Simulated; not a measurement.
Species: No2+. Configuration: [Xe] 4f14 5d10 5f14 6s1 6p6 6f1 (not the ground configuration). Calculated with a radial shooting solver on a logarithmic mesh with Libxc functionals: Dirac Kohn-Sham, LDA (Slater exchange, Perdew-Wang correlation), spin-unpolarised, spherical densities, finite nucleus; open shells are shared between the two j in proportion to 2j + 1; Fermi nuclear charge, rms radius 5.9 fm (estimated from 0.836 A^(1/3) + 0.57 fm).

Normalised radial functions P(r) = r R(r) (large component), r in bohr:

r	6s1/2	5f5/2
0.00187	0.1302	0.0000
0.002211	0.1386	0.0000
0.002616	0.1458	0.0000
0.003095	0.1514	0.0000
0.003661	0.1544	0.0000
0.00433	0.1540	0.0000
0.005123	0.1491	0.0000
0.00606	0.1385	0.0001
0.007111	0.1220	0.0001
0.008412	0.0967	0.0002
0.009951	0.0628	0.0003
0.01177	0.0201	0.0006
0.01392	-0.0303	0.0010
0.01647	-0.0856	0.0018
0.01949	-0.1408	0.0032
0.02305	-0.1887	0.0055
0.02727	-0.2196	0.0094
0.03225	-0.2230	0.0159
0.03816	-0.1892	0.0265
0.04478	-0.1180	0.0422
0.05297	-0.0065	0.0672
0.06266	0.1254	0.1042
0.07412	0.2456	0.1562
0.08768	0.3120	0.2253
0.1037	0.2853	0.3106
0.1227	0.1491	0.4058
0.1451	-0.0702	0.4974
0.1717	-0.2975	0.5636
0.2031	-0.4275	0.5768
0.2383	-0.3801	0.5156
0.2819	-0.1352	0.3576
0.3335	0.2241	0.1062
0.3945	0.5299	-0.2113
0.4667	0.6109	-0.5442
0.5521	0.3893	-0.8305
0.6531	-0.0677	-1.0181
0.7725	-0.5818	-1.0830
0.9139	-0.9646	-1.0345
1.081	-1.1097	-0.9050
1.279	-1.0230	-0.7342
1.501	-0.8032	-0.5644
1.775	-0.5314	-0.4011
2.1	-0.2981	-0.2653
2.484	-0.1400	-0.1618
2.939	-0.0539	-0.0895
3.476	-0.0166	-0.0443
4.112	-0.0039	-0.0192
4.864	-0.0007	-0.0071
5.754	-0.0001	-0.0022
6.807	0.0000	-0.0005
7.988	0.0000	-0.0001
9.449	0.0000	0.0000
11.18	0.0000	0.0000
13.22	0.0000	0.0000
15.64	0.0000	0.0000
18.5	0.0000	0.0000

6s1/2: eigenvalue -88.367 eV, 5 radial nodes at r = 0.0126, 0.0534, 0.138, 0.301, 0.639 bohr, <r> = 1.20 bohr, 90 % of the charge inside 1.70 bohr. 5f5/2: eigenvalue -32.038 eV, 1 radial node at r = 0.354 bohr, <r> = 1.00 bohr, 90 % of the charge inside 1.59 bohr.

Run time: the run behind this needed 0.26 s of wall time on one thread (processor not recorded).
